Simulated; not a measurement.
Reactions of C2H6BN (`C=NBC`).

Gas-phase electronic energies from the program, PBE0-D4/def2-TZVP geometries. CBS: MP2 limit from def2 TZ/QZ plus the TZ coupled-cluster correction, frozen cores. This one scheme is used for every species. Elements past krypton have def2 core potentials. For Se, Te outer-core shells are correlated without core-valence functions, which leaves a few kJ/mol of doubt a bond. Scalar relativity is left out up to krypton. One conformer a species, not always the lowest. Close contacts that the SMILES don't draw, and that count in the energies: H···Si 1.63 Å in `O[SiH]1C[SiH2]1`.

Problem. Order these by ΔE at CCSD(T)/CBS, lowest first. (An estimate is asked.)
A. `C=NBC` + `O[SiH]1C[SiH2]1` → `CB[SiH]1C[SiH2]1` + `C=NO`
B. `C=NBC` + H₂Te → `CB[TeH]` + `C=N`
C. `C=NBC` + `BCCB` → `BCCBC` + `BN=C`
D. `C=NBC` + `OC(F)[SeH]` → `C=NBF` + `CC(O)[SeH]`
E. `C=NBC` + CH₃OH → `CBOC` + `C=N`
F. `C=NBC` + `C#CN` → `C#CBN=C` + CH₃NH₂

Solution. D (-129.9 kJ/mol), E (-43.1 kJ/mol), F (-20.2 kJ/mol), C (+6.3 kJ/mol), B (+28.5 kJ/mol), A (+303.2 kJ/mol).

Largest T1 diagnostic: 0.016, for `BN=C`.

Wall times of runs on species here (3 to 15 atoms): PBE0-D4/def2-TZVP relaxation (18 runs), 1.4 s to 2 min each; PBE0-D4/def2-TZVP vibrational analysis (16 runs), 1.5 s to 5.5 min each. They ran on 2 to 4 threads of various AMD EPYC, Arm Neoverse and Intel Xeon processors (where recorded). Some hosts were shared, so the times are rough. The program was a development build.
